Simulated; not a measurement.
Geometry optimisation, RKS BLYP/def2-SVP.

Input file:

```yaml
crystal:
  periodic: [false, false, false]
  atoms:
    - { symbol: O, position_ang: [-1.3861, -2.2279, -0.2539] }
    - { symbol: B, position_ang: [-1.3141, -0.7297, -0.3203] }
    - { symbol: O, position_ang: [-0.719, -0.0948, -1.4878] }
    - { symbol: B, position_ang: [0.6926, 0.2468, -0.9085] }
    - { symbol: C, position_ang: [0.5777, 0.6755, 0.6146] }
    - { symbol: O, position_ang: [0.8166, 2.0738, 0.7659] }
    - { symbol: S, position_ang: [-1.0521, 0.2428, 1.2744] }
    - { symbol: H, position_ang: [-0.4819, -2.4945, -0.0777] }
    - { symbol: H, position_ang: [1.5465, -0.4078, -1.1922] }
    - { symbol: H, position_ang: [1.2869, 1.25408, -0.94163] }
    - { symbol: H, position_ang: [0.037, 2.5381, 0.3833] }
basis:
  gaussian: { orbitals: def2-SVP }
hamiltonian:
  xc: blyp
relax:
  f_tol: 0.02
  max_steps: 50
```

Command:

```bash
$ dft run input.yaml --threads 2 --pin off --max-ram 3072MiB --backend cpu --events-out ev --progress --plain --runs-dir out
```

Question: Where does it end, and by what steps?

Answer: The run converged. After 14 steps the energy has fallen by 5.358 eV; H8 moved furthest, 1.29 Å.

```csv
step,energy less start (eV),largest force component (eV/Å),accepted
0,0.0000,3.621,yes
1,-1.9605,2.277,yes
2,-2.7757,1.523,yes
3,-3.3472,1.028,yes
4,-3.9022,1.368,yes
5,-4.2350,1.104,yes
6,-4.5196,0.804,yes
7,-4.7841,1.848,yes
8,-5.0380,2.255,yes
9,-5.1666,1.257,yes
10,-5.2495,1.475,yes
11,-5.3492,0.336,yes
12,-5.3565,0.120,yes
13,-5.3577,0.026,yes
14,-5.3577,0.015,yes
```

```xyz
11
Properties=species:S:1:pos:R:3
O -1.617 -2.307 -0.055
B -0.849 -1.183 -0.139
O 0.033 -0.821 -1.069
B 0.726 0.490 -0.874
C 0.143 1.086 0.491
O 0.472 2.236 1.055
S -1.035 0.109 1.291
H -1.459 -2.900 -0.816
H 1.954 0.384 -0.738
H 0.490 1.312 -1.772
H 1.146 2.671 0.483
```

The run took 34 s on 2 threads of Intel(R) Xeon(R) 6975P-C (Granite Rapids), on a shared host, peak memory 0.19 GiB.
